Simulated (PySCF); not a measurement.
## Mayer bond orders and bond lengths

In(SeMe2)Me3, C5H15InSe.
Z-matrix (Å and degrees, PBE0-D3(BJ)/def2-SVP geometry), rows numbered from 1:
```
In
Se  1  2.9147
C   2  1.9388  1   99.66
C   2  1.9391  1   95.48  3   -98.96
H   3  1.0974  2  109.89  1   -41.29
H   3  1.0979  2  109.98  1  -163.73
H   3  1.0982  2  106.99  1    77.38
H   4  1.0980  2  109.88  1    45.03
H   4  1.0978  2  110.04  1   167.46
H   4  1.0978  2  106.80  1   -73.42
C   1  2.1906  2   95.73  3    33.47
H  11  1.1020  1  109.38  2   170.26
H  11  1.1020  1  112.43  2    51.46
H  11  1.1011  1  111.75  2   -71.06
C   1  2.1808  2   98.08  3   -86.70
H  15  1.1017  1  110.15  2  -174.79
H  15  1.1008  1  111.55  2    65.69
H  15  1.1006  1  111.03  2   -55.56
C   1  2.1874  2   93.68  3   152.38
H  19  1.1015  1  110.24  2   164.67
H  19  1.1016  1  110.92  2    46.05
H  19  1.1007  1  111.86  2   -75.45
```

Bond orders from the PBE0/pcSseg-1 (def2-TZVP on In) density (PySCF). Isolated species at its PBE0-D3(BJ)/def2-SVP geometry, gas phase. Atoms past krypton carry effective core potentials; spin–orbit coupling is left out. The calculation is non-relativistic apart from the core potentials, for selenium too.

Q: Give the Mayer order of every bond between heavy atoms, beside its length.

A: 
| bond | length (Å) | Mayer order |
| --- | --- | --- |
| In1–Se2 | 2.915 | 0.191 |
| In1–C11 | 2.191 | 0.939 |
| In1–C15 | 2.181 | 0.962 |
| In1–C19 | 2.187 | 0.948 |
| Se2–C3 | 1.939 | 1.021 |
| Se2–C4 | 1.939 | 1.023 |

Bonds between the same two heavy elements. C–In: lowest In1–C11 (0.939, 2.191 Å), highest In1–C15 (0.962, 2.181 Å). C–Se: all 2 within 0.02 of one another (1.021 to 1.023).

Q: And the bonds to hydrogen?

A: C–H: 0.93 to 0.95 (15 bonds).

Q: Sum the orders of all bonds at each heavy atom with more than one neighbour.

A: In1 3.040, Se2 2.235, C3 3.849, C4 3.849, C11 3.755, C15 3.783, C19 3.771. Orders between atoms that aren't bonded are not in these sums.

Mayer orders depend on the basis set.

Timing: the PBE0/pcSseg-1 In:def2-TZVP NMR shielding run behind this (22 atoms in its input) took 61 s of wall time on one thread of Intel Xeon 6975P-C, with a peak memory of 1.5 GiB. The host was shared with other jobs.
